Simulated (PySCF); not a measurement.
An unknown is described by computed data only.

Formula: C4H12FNSi2.

| Property | Result |
| --- | --- |
| 13C NMR | chemical shifts (computed TMS as zero) by class: 94.6 (1 C), 33.5 (1 C), 31.5 (1 C), 14.4 (1 C) ppm [GIAO PBE0/pcSseg-1] |
| Rotational structure | rotational constants A, B, C: 1.909, 1.003, 0.986 GHz [GFN2-xTB] |
| NMR, other nuclei | isotropic shieldings of nuclei other than C and H, by class: 257 (1 N), 406 (1 F), 365 (1 Si), 443 (1 Si) ppm [GIAO PBE0/pcSseg-1] |
| Dipole | 1.53 D [PBE0/pcSseg-1] |
| 1H NMR | chemical shifts (computed TMS as zero) by class: 5.58 (1 H), 5.14 (1 H), 3.80 (1 H), 3.37 (1 H), 2.69 (1 H), 2.68 (3 H), 1.51 (1 H), 1.35 (1 H), 0.88 (1 H), -0.28 (1 H) ppm [GIAO PBE0/pcSseg-1] |

Electronic properties: PySCF, gas phase, density fitting. Levels stand in brackets. The structure is a single GFN2-xTB conformer in the gas phase; no vibrational or solvent corrections. Each NMR value is the plain mean over a class of atoms that symmetry, rotation or inversion makes alike.

Task: Propose a structure and show how it fits.

Result: Numbering: `[CH3:1][NH:2][Si@@H:3]1[CH2:4][CH2:5][C@H:6]([F:7])[SiH2:8]1`. Its formula, C4H12FNSi2, gives 1 degree of unsaturation: 1 ring and 0 π bonds in the structure found. 4 carbons fall into 4 classes; from least to most shielded: sp3 C–F carbon [C6] (94.6 ppm), ring CH2 carbon [C5] (33.5 ppm), N-methyl carbon [C1] (31.5 ppm), ring sp3 carbon bound to silicon [C4] (14.4 ppm). Hydrogen classes from least to most shielded: 1 H on an sp3 C–F carbon, C6 (5.58 ppm), 1 H on an SiH silicon, Si3 (5.14 ppm), 1 H on an SiH2 silicon, Si8 (3.80 ppm), 1 H on an SiH2 silicon, Si8 (3.37 ppm), 1 H on a ring CH2 carbon, C5 (2.69 ppm), 3 H on an N-methyl carbon, C1 (2.68 ppm), 1 H on an sp3 carbon bound to silicon, C4 (1.51 ppm), 1 H on an sp3 carbon bound to silicon, C4 (1.35 ppm), 1 H on a ring CH2 carbon, C5 (0.88 ppm), 1 H on a silicon-bound nitrogen, N2 (-0.28 ppm). The other shieldings belong to: 257 ppm, silicon-bound nitrogen [N2]; 406 ppm, alkyl fluorine [F7]; 365 ppm, SiH silicon [Si3]; 443 ppm, SiH2 silicon [Si8]. The optimised geometry has point group C1 and is an asymmetric top. Structure: `CN[Si@@H]1CC[C@H](F)[SiH2]1`. Computed isomers that give other values at the same levels: `FC[Si@]1(C[SiH3])CCN1` (13C chemical shifts (computed TMS as zero) by class: 81.7 (1 C), 46.1 (1 C), 19.6 (1 C), -3.6 (1 C) ppm); `F[SiH2]N(C[SiH3])C1CC1` (13C chemical shifts (computed TMS as zero) by class: 35.4 (1 C), 34.6 (1 C), 6.5 (2 C) ppm); `C=NC([SiH3])([SiH3])CCF` (13C chemical shifts (computed TMS as zero) by class: 146.3 (1 C), 80.9 (1 C), 51.6 (1 C), 31.5 (1 C) ppm). The assignments are read from this structure; whether some other isomer fits the data as well wasn't checked. The mirror image fits equally.

Time and hardware: 4 timed runs behind this (PBE0/pcSseg-1 NMR shielding; inputs of 20 atoms) needed 52 to 69 s of wall time each, on one thread of Arm Neoverse N1 or Arm Neoverse V1 (where recorded). Some hosts were shared with other jobs, which can slow a run.
